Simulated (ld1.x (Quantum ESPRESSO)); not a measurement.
Building the PAW potential for technetium (LDA (PZ), scalar-relativistic).

technetium, PAW, made with ld1.x (Quantum ESPRESSO) 7.5 (LDA (PZ), scalar-relativistic). Core [Kr], reference 4d5 5s1 5p0 (charge +1). Waves: 5s (bound): rcut 2.30, rcutus 2.45 bohr; 5s channel at 0.3 Ry: rcut 2.30, rcutus 2.45 bohr; 5p (bound, empty): rcut 3.00, rcutus 3.70 bohr; 5p channel at 1.1 Ry: rcut 3.00, rcutus 3.70 bohr; 4d (bound): rcut 1.40, rcutus 1.95 bohr; 4d channel at 0.75 Ry: rcut 1.40, rcutus 1.95 bohr. Local part: all-electron potential smoothed inside 1.95 bohr (lloc = -1). Core correction: a·sin(br)/r model core, default radius (core density twice the valence density). Augmentation charge: PSQ, inside the norm-conserving radii.

All-electron outer shells of the reference configuration (LDA (PZ), scalar-relativistic, ld1.x):

```tsv
shell	level (eV)	outermost node (bohr)	outermost maximum (bohr)
4p	-53.04	0.51	1.03
4d	-14.31	0.50	1.27
5s	-11.73	1.27	2.62
5p	-7.09	1.44	3.24
```

(1) Is a potential produced?

Results:

(1) No. ld1.x (Quantum ESPRESSO) 7.5 stopped with "new_paw_hamiltonian: negative rho": the spherical valence density built from the smooth waves and the augmentation charge turned negative at some radius.

Cost: the run behind this lasted 0.74 s of wall time on one thread (processor not recorded).
